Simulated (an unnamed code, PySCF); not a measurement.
Ga(H)(OH)2(SH2) (GaH₅O₂S), SMILES S.[OH][GaH][OH] (of its parts, which are bonded in the computed structure), neutral, multiplicity 1.

Coordinates come from a B3LYP-D3(BJ)/def2-SVP optimisation. The structure was generated by enumeration; whether it is a known compound was not checked. The values are those of a single conformer.

Vertical ionisation energy (IE) and electron affinity (EA) in eV. Rows of orbital energies are one-electron estimates. Where ΔSCF, EOM or ADC give a negative EA the extra electron is unbound and the value depends on the basis.

| level | IE | EA |
|---|---|---|
| −ε(HOMO), −ε(LUMO), CAM-B3LYP/def2-TZVP (PySCF) | 9.33 | -1.05 |
| −ε(HOMO), −ε(LUMO), PBE/def2-TZVP (PySCF) | 6.47 | 0.99 |
| ΔSCF, PBE0/def2-SVPD (unnamed code), final states of multiplicity 2 and 2 | 10.04 | -0.77 |
| ΔSCF, PBE/def2-SVPD (unnamed code), final states of multiplicity 2 and 2 | 9.51 | -0.59 |

### Question
What vertical singlet–triplet gap does ΔSCF give with PBE0/def2-SVPD (unnamed code) and with PBE/def2-SVPD (unnamed code)? (The exact figures need the calculation; the answer reports its results.)

### Answer
6.10 and 5.60 eV (triplet above singlet where positive).
